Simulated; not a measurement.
`C[Si]1([SiH3])[BH][AlH]1` + `C[NH][AlH][SH]` → `C[SiH]1[BH][AlH]1` + `[SiH3]C[NH][AlH][SH]`  (redistribution)

Program: an electronic-structure code. Geometries: PBE0-D4/def2-TZVP. ΔE: electronic, gas phase. CBS: MP2 limit from def2 TZ/QZ plus the TZ coupled-cluster correction, frozen cores. Functionals use def2-TZVPP. Each species was taken in one conformer, which may not be the lowest. Close contacts that the SMILES don't draw, and that count in the energies: H···Al 1.90 Å in `C[Si]1([SiH3])[BH][AlH]1`.

`C[Si]1([SiH3])[BH][AlH]1`:

Cartesian coordinates in Å:
```
C -1.083 1.664 1.233
Si -0.573 0.091 0.335
Si 1.708 -0.164 0.055
B -1.380 -1.488 -0.261
Al 0.015 -1.484 -1.714
H -0.751 1.640 2.274
H -0.651 2.546 0.757
H -2.170 1.755 1.219
H 2.528 0.976 -0.442
H 1.791 -1.204 -1.092
H 2.496 -0.871 1.099
H -2.514 -1.855 -0.273
H 0.585 -1.605 -3.190
```

`C[NH][AlH][SH]`:

Z-matrix (Å, degrees):
```
C
N 1 1.445
H 1 1.096 2 112.4
H 1 1.096 2 112.3 3 -121.7
H 1 1.092 2 110.2 3 119.2
Al 2 1.766 1 131.3 3 -118.3
H 2 1.010 1 111.7 3 61.6
S 6 2.189 2 121.3 1 0.3
H 6 1.576 2 119.4 1 -179.7
H 8 1.344 6 94.3 2 0.5
```

`C[SiH]1[BH][AlH]1`:

Cartesian coordinates in Å:
```
C 0.166 1.320 0.069
Si 0.799 -0.364 0.700
B 0.384 -1.891 -0.272
Al -1.239 -0.911 -0.831
H -0.225 1.923 0.892
H 1.004 1.857 -0.384
H -0.611 1.318 -0.714
H 1.671 -0.077 1.877
H 0.616 -3.045 -0.110
H -2.564 -0.129 -1.227
```

`[SiH3]C[NH][AlH][SH]`:

Z-matrix (Å, degrees):
```
Si
C 1 1.889
H 1 1.489 2 108.8
H 1 1.490 2 112.0 3 120.3
H 1 1.487 2 109.3 3 -118.4
N 2 1.454 1 111.1 3 55.8
H 2 1.095 1 108.4 3 176.4
H 2 1.098 1 110.5 3 -68.8
Al 6 1.769 2 131.1 1 110.8
H 6 1.011 2 111.6 1 -65.3
S 9 2.187 6 120.7 2 1.6
H 9 1.575 6 119.3 2 -178.5
H 11 1.344 9 94.3 6 -1.8
```

Question: Is it downhill or uphill in electronic energy at CCSD(T)/CBS, and by how much? (An estimate is asked.)

Answer: The calculation gave: Uphill: ΔE = +16.0 kcal/mol.

Question: What do these levels give: PBE-D4, r2SCAN-D4, ωB97M-V, HF/def2-QZVPP, SCS-MP2/def2-QZVPP, CCSD/CBS(def2)? (Estimate.)

Answer: the program gave: PBE-D4 18.4, r2SCAN-D4 17.8, ωB97M-V 14.0, HF/def2-QZVPP 13.1, SCS-MP2/def2-QZVPP 14.5, CCSD/CBS(def2) 15.4 kcal/mol.

Largest T1 diagnostic among the species: 0.016.

In def2-TZVPP, CCSD(T) changes the Hartree–Fock value by +2.5 kcal/mol (the triples alone add +0.6 kcal/mol) and MP2 changes it by +2.0 kcal/mol.

Wall times of runs on species here (10 to 13 atoms): PBE-D4/def2-TZVPP single point (4 runs), 3.7 to 6.5 s each; r2SCAN-D4/def2-TZVPP single point (4 runs), 7 to 13 s each; B97M-V/def2-TZVPP single point (3 runs), 6.5 to 25 s each; MP2/def2-QZVPP single point (4 runs), 33 to 47 s each; PBE0-D4/def2-TZVP relaxation (4 runs), 44 to 80 s each; CCSD(T)/def2-TZVPP single point (4 runs), 88 s to 4.8 min each. They ran on 2 to 4 threads of Arm Neoverse N1 or Arm Neoverse V1 (where recorded). Some hosts were shared, and the program was a development build.
